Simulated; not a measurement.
Values are calculated unless marked as measured or tabulated.
Species: Er III. Configuration: [Kr] 4d10 4f12.5 5s2 5p5.5 (fractional occupations, a model configuration).

Level of theory: Dirac Kohn-Sham, HCTH/407, spin-unpolarised, spherical densities, finite nucleus; open shells fill j = l - 1/2 first; Fermi nuclear charge, rms radius 5.2516 fm (a radial shooting solver on a logarithmic mesh with Libxc functionals).

Energy parts (Ry):
part                       energy
total                 -26210.2929
kinetic                28918.2454
electron-nucleus      -64782.4192
Hartree                10228.3924
exchange-correlation    -574.5115

Orbitals (lengths in bohr, moments of r in powers of bohr):
orbital  occ.  eigenvalue (Ry)       <r^4>      <r^2>   <1/r>
1s1/2       2        -4210.916   8.659e-07  0.0005684   77.50
2s1/2       2        -708.4799   0.0001338   0.008778   18.65
2p1/2       2        -675.2093  0.00008181   0.006327   18.63
2p3/2       4        -607.8234   0.0001117   0.007545   16.15
3s1/2       2        -159.5100    0.005072    0.05792   6.827
3p1/2       2        -144.8563    0.004546    0.05356   6.747
3p3/2       4        -130.6853    0.005731    0.06039   6.114
3d3/2       4        -105.5553    0.004020    0.04752   6.002
3d5/2       6        -102.4505    0.004318    0.04941   5.847
4s1/2       2        -32.21173      0.1241     0.2918   2.855
4p1/2       2        -26.34323      0.1393     0.3047   2.747
4p3/2       4        -23.15601      0.1764     0.3428   2.528
4d3/2       4        -13.47723      0.2462     0.3875   2.306
4d5/2       6        -12.89765      0.2662     0.4027   2.252
5s1/2       2         -4.85562       4.712      1.774   1.062
5p1/2       2         -3.27490       8.112      2.272  0.9319
5p3/2     3.5         -2.87957       10.95      2.634  0.8557
4f5/2       6         -1.27544       2.871     0.9218   1.653
4f7/2     6.5         -1.19634       3.330     0.9776   1.623
6s1/2       0         -1.10677       209.1      12.08  0.3815
5d3/2       0         -1.01171       84.72      6.910  0.5296
5d5/2       0         -0.98609       92.48      7.242  0.5153

The highest occupied level is 4f7/2 at -16.277 eV. The density falls to 0.001 e/bohr^3 at r = 3.37 bohr. Summed over all electrons, <r^2> = 36.74 bohr^2, which gives a Langevin (diamagnetic) susceptibility term of -29.1 x 10^-6 cm^3/mol. The electron density at the nucleus is 8.717e+05 e/bohr^3.

Run time: the run behind this took 0.26 s (wall time) on one thread (processor not recorded).
